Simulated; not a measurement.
Ca13+, 7 electrons, occupied as [He] 2s2 2p(1/2: 1, 3/2: 2).

Calculated with a radial shooting solver on a logarithmic mesh with Libxc functionals: Dirac Kohn-Sham, PBE, spin-unpolarised, spherical densities, finite nucleus; Fermi nuclear charge, rms radius 3.4776 fm.

Energy parts (hartree):
part                       energy
total                  -570.08848
kinetic                 575.46534
electron-nucleus      -1223.39550
Hartree                 100.67269
exchange-correlation    -22.83101

Orbitals (lengths in bohr, moments of r in powers of bohr):
orbital  occ.  eigenvalue (hartree)  <1/r>      <r^4>
1s1/2       2             -164.4832  19.79  0.0001592
2s1/2       2             -30.79836  4.375    0.03100
2p1/2       1             -28.56415  4.312    0.02219
2p3/2       2             -28.39781  4.268    0.02270

The highest occupied level is 2p3/2 at -772.74 eV. The density falls to 0.001 e/bohr^3 at r = 1.05 bohr.

Run time: the calculation behind this took 0.08 s of wall time on one thread (processor not recorded).
